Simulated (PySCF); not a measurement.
# Th⁸³⁺ (thorium, charge +83): PBE calculation

Configuration: [He] 2s2 2p3, high-spin 4S determinant. Computed with PySCF 2.14 in an uncontracted even-tempered set (17 s from 71 bohr⁻², ratio 2.2; 10 p from 93 bohr⁻², ratio 2.2; 5 d from 340 bohr⁻², ratio 2.4; 5 f from 510 bohr⁻², ratio 2.4; 4 g from 760 bohr⁻², ratio 2.4), with no relativity, point nucleus.

- Total energy: -12774.72 hartree
- One-electron energy: -13157.46 hartree
- Hartree (Coulomb) energy: 495.04 hartree
- Exchange-correlation energy: -112.29 hartree
- Kinetic energy: 12774.50694 hartree
- ⟨S²⟩: 3.7500
- ⟨L²⟩: 0.000
- Sum of ⟨r⟩: 0.3431 bohr
- Sum of ⟨r²⟩: 0.02365 bohr²
- Density at the nucleus (Gaussians lack the cusp): 508000 bohr⁻³
- Spin density at the nucleus: -43.7 bohr⁻³

```
shell  electrons  mean orbital energy (hartree)  rms radius, mean of both spins (bohr)
 1s α          1                    -3875.85195                                 0.0194
 1s β          1                    -3873.52124                                 0.0194
 2s α          1                     -920.10865                                 0.0741
 2s β          1                     -916.32208                                 0.0741
 2p α          3                     -908.75792                                 0.0631
```

A non-relativistic calculation at this Z misses sizeable relativistic shifts. Spin-orbit coupling, which splits the p, d and f shells strongly at this Z, is absent. Spin-orbit coupling is strong in this species (close to jj coupling), so the high-spin LS determinant is a model state, not a physical level.
